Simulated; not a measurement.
`CB(C)[SiH2]F` + H₂ → `CBC` + `F[SiH3]`  (hydrogenolysis of a B–Si bond)

Calculated with an electronic-structure code (gas phase, PBE0-D4/def2-TZVP geometries, no zero-point term in ΔE). CCSD(T)/CBS is the MP2 limit (def2-TZVPP, def2-QZVPP) plus CCSD(T) − MP2 in def2-TZVPP, frozen cores. This one scheme is used for every species. Functionals use def2-TZVPP. B3LYP here is the variant with VWN-RPA as its local correlation; programs differ in this. Each species was taken in one conformer, which may not be the lowest.

```csv
level,ΔE (kcal/mol),difference from CCSD(T)/CBS
LDA (SPW92),-5.8,3.5
revPBE-D4,-4.7,4.6
B3LYP-D4,-8.8,0.5
BHLYP-D4,-11.0,-1.7
PBE-QIDH,-9.9,-0.6
r2SCAN,-8.1,1.2
HF/def2-SVP,-16.9,-7.6
MP2/def2-TZVPP,-10.0,-0.7
MP2/def2-QZVPP,-9.8,-0.5
HF/CBS(def2),-17.5,-8.2
CCSD(T)/CBS,-9.3,0
```

Largest T1 diagnostic among the species: 0.011.

Leaving LDA and LC-ωPBE aside and taking each functional with its dispersion term where it has one, the values, not all of them listed here, spread over 6.5 kcal/mol, from B2PLYP to revPBE-D4. LDA lies +1.5 kcal/mol from PBE without D4. From PBE to PBE0 (25 % exact exchange), in def2-TZVPP and without D4, ΔE moves by −1.7 kcal/mol. At CCSD(T), def2-SVP lies −1.2 kcal/mol from the extrapolated value and def2-TZVPP −0.6 kcal/mol.

CCSD(T)/CBS has its own doubt, a few kJ/mol and more with outer-core shells, so smaller differences from it don't rank the levels.

Wall times of runs on species here (2 to 13 atoms): revPBE-D4/def2-TZVPP single point (4 runs), 0.1 to 2.7 s each; PBE0-D4/def2-TZVP vibrational analysis (4 runs), 0.15 s to 2.1 min each. They ran on 2 to 4 threads of Intel Xeon Platinum 8488C (where recorded). Some hosts were shared, so the times are rough. The program was a development build.
